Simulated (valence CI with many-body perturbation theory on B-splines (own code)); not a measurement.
# E1 line list for Rg⁷⁺

Computed by relativistic CI+MBPT: four valence electrons over a frozen Dirac-Fock core [Rn] 5f14, a basis of 7 s, 7 p, 8 d, 6 f, 4 g, 1 h functions for each j, with the one-electron correlation potential Σ1, the two-electron term Σ2, the three-electron term Σ3, Breit, model QED; selected CI, second order for the rest, scaled by the run's own slope (own B-spline code, finite nucleus).

No measured levels were compared; by estimate terms of the open shell hold to 2 to 4 % of their energy, and close levels can change places; different configurations can be misplaced against each other by 1,000 to 8,000 cm⁻¹. The list stops below the first excitations out of the core. The start configuration was taken from a lighter ion of the sequence.

Lines 101 to 150 of 526 in falling wavelength, among levels below 287730 cm⁻¹, chosen from the strongest by gf and those to the six lowest levels. Wavelengths and rates use the calculated energies, so an error of 2000 cm⁻¹ moves a line at 1042 Å by 2.1 % and its rate by three times that or more. Electric multipoles are in the length gauge, E1 and E2 with the static RPA response of the core. Weak lines are less certain than strong ones. Lines between different terms over intervals too small for the method are left out, as are lines whose strength nearly cancels. Where a level lies close to another of its J and parity, the split of strength between their lines is uncertain. The highest levels of a list are the least certain.

Levels are named by their leading jj configuration (3d3/2^4 stands for four electrons in 3d with j = 3/2), which in mixed levels can hold well under half, so a name can repeat and another be missing. Letters in brackets count levels of one name in rising energy.

```
λ vac (Å)                          Upper                       Lower   A (s⁻¹)  log gf  Branch %
     1042  (6d3/2 6d5/2^2 7p1/2) J=3 [a]  (6d3/2^2 6d5/2 7s) J=2 [c]  2.34e+07   -1.57       0.3
     1041      (6d3/2^2 6d5/2 7p1/2) J=0  (6d3/2^2 6d5/2 7s) J=1 [a]  7.04e+08   -0.94      22.7
     1038  (6d3/2 6d5/2^2 7p1/2) J=4 [c]  (6d3/2 6d5/2^2 7s) J=4 [c]  5.00e+08   -0.14       6.7
     1037  (6d3/2 6d5/2^2 7p1/2) J=2 [a]  (6d3/2 6d5/2^2 7s) J=1 [a]  9.84e+07   -1.10       1.9
     1036  (6d3/2 6d5/2^2 7p1/2) J=1 [a]               (6d5/2^4) J=0  3.84e+07   -1.73       0.6
     1035  (6d3/2^2 6d5/2 7p1/2) J=4 [a]  (6d3/2^2 6d5/2 7s) J=4 [a]  5.20e+08   -0.12      18.1
     1033  (6d3/2^2 6d5/2 7p1/2) J=4 [b]  (6d3/2^2 6d5/2 7s) J=3 [b]  8.66e+07   -0.90       0.9
     1030  (6d3/2^2 6d5/2 7p1/2) J=3 [b]  (6d3/2^2 6d5/2 7s) J=2 [b]  1.68e+07   -1.73       0.2
     1030  (6d3/2 6d5/2^2 7p1/2) J=4 [a]  (6d3/2 6d5/2^2 7s) J=5 [a]  2.44e+08   -0.46       5.0
     1025  (6d3/2 6d5/2^2 7p1/2) J=4 [a]  (6d3/2 6d5/2^2 7s) J=4 [a]  4.16e+08   -0.23       8.5
     1021  (6d3/2^2 6d5/2 7p1/2) J=2 [a]  (6d3/2^2 6d5/2 7s) J=3 [a]  5.53e+08   -0.36      15.5
     1021  (6d3/2 6d5/2^2 7p1/2) J=2 [c]  (6d3/2 6d5/2^2 7s) J=3 [c]  7.88e+08   -0.21       9.8
     1021  (6d3/2^2 6d5/2 7p1/2) J=3 [a]  (6d3/2^2 6d5/2 7s) J=3 [a]  5.72e+08   -0.20      21.3
     1021  (6d3/2 6d5/2^2 7p1/2) J=3 [a]  (6d3/2 6d5/2^2 7s) J=4 [a]  8.45e+08   -0.03      12.2
     1017      (6d3/2^2 6d5/2 7p1/2) J=5  (6d3/2^2 6d5/2 7s) J=4 [a]  2.25e+08   -0.42       8.9
     1016  (6d3/2 6d5/2^2 7p1/2) J=4 [b]  (6d3/2 6d5/2^2 7s) J=3 [a]  1.54e+08   -0.67       1.6
     1015  (6d3/2^2 6d5/2 7p1/2) J=1 [a]  (6d3/2^2 6d5/2 7s) J=2 [a]  4.27e+08   -0.70      12.1
     1013  (6d3/2 6d5/2^2 7p1/2) J=3 [d]  (6d3/2 6d5/2^2 7s) J=4 [c]  5.19e+08   -0.25       3.8
     1011            (6d3/2^3 7p1/2) J=1     (6d3/2 6d5/2^3) J=1 [a]  2.93e+07   -1.87       0.4
     1009  (6d3/2 6d5/2^2 7p1/2) J=4 [c]  (6d3/2 6d5/2^2 7s) J=3 [c]  6.98e+07   -1.02       0.9
     1008         (6d3/2^2 7s 7p1/2) J=2  (6d3/2 6d5/2^2 7s) J=2 [c]  1.69e+07   -1.89       0.6
     1006  (6d3/2^2 6d5/2 7p1/2) J=2 [a]     (6d3/2 6d5/2^3) J=3 [c]  2.77e+07   -1.68       0.8
     1006  (6d3/2 6d5/2^2 7p1/2) J=2 [c]  (6d3/2 6d5/2^2 7s) J=1 [b]  3.70e+07   -1.55       0.5
     1006  (6d3/2 6d5/2^2 7p1/2) J=3 [b]  (6d3/2 6d5/2^2 7s) J=3 [b]  1.42e+08   -0.82       2.2
     1006  (6d3/2^2 6d5/2 7p1/2) J=3 [a]     (6d3/2 6d5/2^3) J=3 [c]  2.29e+07   -1.61       0.9
     1003      (6d3/2 6d5/2^2 7p1/2) J=6      (6d3/2 6d5/2^2 7s) J=6  6.94e+08    0.13      12.4
     1002  (6d3/2^2 6d5/2 7p1/2) J=1 [b]  (6d3/2^2 6d5/2 7s) J=2 [b]  1.52e+08   -1.16       1.4
    999.5  (6d3/2^2 6d5/2 7p1/2) J=2 [c]  (6d3/2^2 6d5/2 7s) J=3 [c]  1.06e+09   -0.10      13.0
    997.4  (6d3/2^2 6d5/2 7p1/2) J=2 [b]  (6d3/2^2 6d5/2 7s) J=1 [a]  1.96e+08   -0.84       2.7
    995.8            (6d3/2^3 7p3/2) J=3  (6d3/2 6d5/2^2 7s) J=4 [c]  2.79e+08   -0.54       1.5
    992.2  (6d3/2 6d5/2^2 7p1/2) J=3 [c]  (6d3/2 6d5/2^2 7s) J=3 [b]  4.80e+08   -0.30       5.4
    986.5  (6d3/2 6d5/2^2 7p1/2) J=3 [d]  (6d3/2 6d5/2^2 7s) J=3 [c]  1.74e+07   -1.75       0.1
    982.9  (6d3/2 6d5/2^2 7p1/2) J=1 [a]  (6d3/2^2 6d5/2 7s) J=2 [c]  7.64e+07   -1.48       1.3
    982.5  (6d3/2 6d5/2^2 7p1/2) J=5 [a]  (6d3/2 6d5/2^2 7s) J=5 [a]  6.58e+08    0.02      12.7
    980.8  (6d3/2^2 6d5/2 7p1/2) J=3 [c]  (6d3/2^2 6d5/2 7s) J=3 [c]  7.32e+08   -0.13      10.0
    979.5  (6d3/2 6d5/2^2 7p1/2) J=2 [b]  (6d3/2 6d5/2^2 7s) J=3 [a]  1.31e+08   -1.02       1.7
    977.9  (6d3/2 6d5/2^2 7p1/2) J=5 [b]  (6d3/2 6d5/2^2 7s) J=4 [b]  6.58e+07   -0.98       0.7
    977.6  (6d3/2 6d5/2^2 7p1/2) J=2 [a]  (6d3/2^2 6d5/2 7s) J=2 [c]  6.85e+07   -1.31       1.3
    977.4  (6d3/2 6d5/2^2 7p1/2) J=5 [a]  (6d3/2 6d5/2^2 7s) J=4 [a]  3.62e+07   -1.24       0.7
    973.1  (6d3/2 6d5/2^2 7p1/2) J=2 [c]  (6d3/2 6d5/2^2 7s) J=3 [b]  1.88e+07   -1.87       0.2
    972.0  (6d3/2^2 6d5/2 7p1/2) J=4 [b]      (6d3/2^2 6d5/2 7s) J=5  9.29e+08    0.07       9.8
    971.9  (6d3/2 6d5/2^2 7p1/2) J=1 [b]  (6d3/2 6d5/2^2 7s) J=2 [a]  5.39e+08   -0.64       5.1
    969.3  (6d3/2 6d5/2^2 7p1/2) J=5 [b]      (6d3/2 6d5/2^2 7s) J=6  1.01e+09    0.19      10.0
    968.9  (6d3/2^2 6d5/2 7p1/2) J=3 [b]  (6d3/2^2 6d5/2 7s) J=4 [a]  7.63e+08   -0.12       9.7
    965.8            (6d3/2^3 7p1/2) J=1   (6d3/2^2 6d5/2^2) J=2 [d]  2.24e+08   -1.03       3.2
    965.3  (6d3/2 6d5/2^2 7p1/2) J=1 [b]  (6d3/2 6d5/2^2 7s) J=1 [a]  2.47e+08   -0.99       2.3
    962.7  (6d3/2 6d5/2^2 7p1/2) J=4 [c]  (6d3/2 6d5/2^2 7s) J=3 [b]  1.27e+08   -0.80       1.7
    961.4            (6d3/2^3 7p1/2) J=1            (6d3/2^3 7s) J=1  1.89e+08   -1.11       2.7
    959.4  (6d3/2 6d5/2^2 7p1/2) J=1 [b]               (6d5/2^4) J=0  5.15e+07   -1.67       0.5
    958.9            (6d3/2^3 7p3/2) J=2  (6d3/2 6d5/2^2 7s) J=3 [c]  3.48e+07   -1.62       0.2
```

(1) How does gf follow from A for the line at 1037 Å?

Answers

(1) gf = 1.4992 × (2J+1)_upper × A / σ², with σ = 96478 cm⁻¹ and 2J+1 = 5: gf = 0.0793.

Time and hardware: the calculation behind this needed 4.1 min of wall time on one thread of Arm Neoverse V1. The host was shared with other jobs, which can slow a run.
